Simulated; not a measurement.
CH6BNSi can be A, `N=CB[SiH3]`, or B, `C=NB[SiH3]`.

Program: an electronic-structure code. Geometries: PBE0-D4/def2-TZVP. ΔE: electronic, gas phase. CBS: MP2 limit from def2 TZ/QZ plus the TZ coupled-cluster correction, frozen cores. Functionals use def2-TZVPP. B3LYP here is the variant with VWN-RPA as its local correlation; programs differ in this. Each species was taken in one conformer, which may not be the lowest.

A:

Z-matrix (Å, degrees):
```
Si
B 1 2.019
H 1 1.492 2 109.3
H 1 1.489 2 114.1 3 121.4
H 1 1.490 2 108.7 3 -117.5
C 2 1.556 1 122.3 3 -127.4
H 2 1.195 1 118.8 3 55.9
N 6 1.276 2 116.1 1 -124.8
H 6 1.101 2 121.4 1 47.3
H 8 1.022 6 111.7 2 170.1
```

B:

```xyz
10

C     1.184   -0.515    1.798
N     0.755    0.147    0.837
B     0.267    0.831   -0.212
Si   -1.133   -0.030   -1.381
H     2.052   -1.170    1.693
H     0.709   -0.461    2.781
H     0.683    1.936   -0.417
H    -0.654   -0.121   -2.789
H    -2.381    0.786   -1.390
H    -1.482   -1.404   -0.920
```

Q: Which isomer does CCSD(T)/CBS put lower? Give the gap. (Best estimate.)

A: Computed: B, by 131.2 kJ/mol.

Q: Give E(B) − E(A) in kJ/mol with CCSD(T)/def2-SVP, CCSD/def2-TZVPP, PBE0-D4, BLYP-D4, B3LYP-D4, B3LYP, B2PLYP. (Estimate.)

A: Computed: CCSD(T)/def2-SVP -144.9, CCSD/def2-TZVPP -127.4, PBE0-D4 -142.4, BLYP-D4 -149.7, B3LYP-D4 -144.3, B3LYP -144.4, B2PLYP -139.7. None reverses the order clearly.

Q: Does the order hold for the free energy at 298.15 K (harmonic terms from PBE0-D4)? (An estimate is asked.)

A: The calculation gave: Yes: G(B) − G(A) = -125.0 kJ/mol, for one conformer each. Modes under 60 cm⁻¹, often nearly free rotors, make the harmonic entropy too high.

Largest T1 diagnostic: 0.017.

From r2SCAN to r2SCAN0 (25 % exact exchange), in def2-TZVPP and without D4, E(B) − E(A) moves by +5.7 kJ/mol. In def2-TZVPP, CCSD(T) changes the Hartree–Fock value by −16.3 kJ/mol (the triples alone add −3.5 kJ/mol) and MP2 changes it by −20.2 kJ/mol.

Wall times of runs on species here (10 atoms): BLYP-D4/def2-TZVPP single point (2 runs), 4 to 4.6 s each; PBE0-D4/def2-TZVPP single point (2 runs), 4.7 to 5.5 s each; CCSD(T)/def2-SVP single point (2 runs), 6 to 8 s each; PBE0-D4/def2-TZVP relaxation (2 runs), 80 s to 2.4 min each; CCSD(T)/def2-TZVPP single point (2 runs), 83 s to 2.6 min each; PBE0-D4/def2-TZVP vibrational analysis (2 runs), 3.7 to 4 min each. They ran on 2 threads of Arm Neoverse N1 or Intel Xeon Platinum 8259CL. The hosts were shared with other jobs. The program was a development build.
